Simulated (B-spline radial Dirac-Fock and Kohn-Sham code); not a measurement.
# Form factor and incoherent scattering function of Cf³⁺

System: the Cf³⁺ ion in the configuration [Rn] 5f7 7s2 (not the ground configuration).

Method: Dirac-Fock orbitals of the configuration average with a finite nucleus. Computed with a radial B-spline solver. f₀ is the Fourier transform of the spherical electron density, S the Waller-Hartree incoherent function, and s = sin θ/λ. The electron scattering factor follows from the Mott-Bethe formula f_e = 0.023934 Å⁻¹·(Z − f₀)/s².

| s (Å⁻¹) | f₀ | S | f_e (Å) |
| --- | --- | --- | --- |
| 0 | 95.000 | 0.000 | – |
| 0.07 | 92.905 | 2.385 | 24.888 |
| 0.08 | 92.309 | 2.986 | 21.281 |
| 0.1 | 90.957 | 4.253 | 16.856 |
| 0.13 | 88.626 | 6.189 | 13.276 |
| 0.16 | 86.071 | 8.077 | 11.153 |
| 0.2 | 82.519 | 10.485 | 9.263 |
| 0.25 | 78.069 | 13.320 | 7.633 |
| 0.31 | 72.909 | 16.503 | 6.249 |
| 0.39 | 66.562 | 20.513 | 4.947 |
| 0.49 | 59.724 | 25.054 | 3.815 |
| 0.61 | 53.055 | 29.784 | 2.891 |
| 0.76 | 46.439 | 35.116 | 2.137 |
| 0.95 | 39.867 | 41.111 | 1.542 |
| 1.18 | 33.699 | 47.299 | 1.105 |
| 1.48 | 27.430 | 53.527 | 0.771 |
| 1.85 | 21.524 | 59.161 | 0.535 |
| 2.3 | 16.816 | 64.749 | 0.367 |
| 2.88 | 13.620 | 70.766 | 0.243 |
| 3.6 | 11.163 | 76.292 | 0.160 |
| 4.49 | 8.490 | 80.712 | 0.106 |
| 5.61 | 6.170 | 84.337 | 0.070 |
| 7.01 | 4.844 | 87.342 | 0.045 |

f₀ starts at the number of electrons, 95, and has fallen to half at s ≈ 0.74 Å⁻¹. The sum of ⟨r²⟩ over the electrons is 61.50 bohr². For an ion f_e diverges as s goes to zero, because of the net charge.
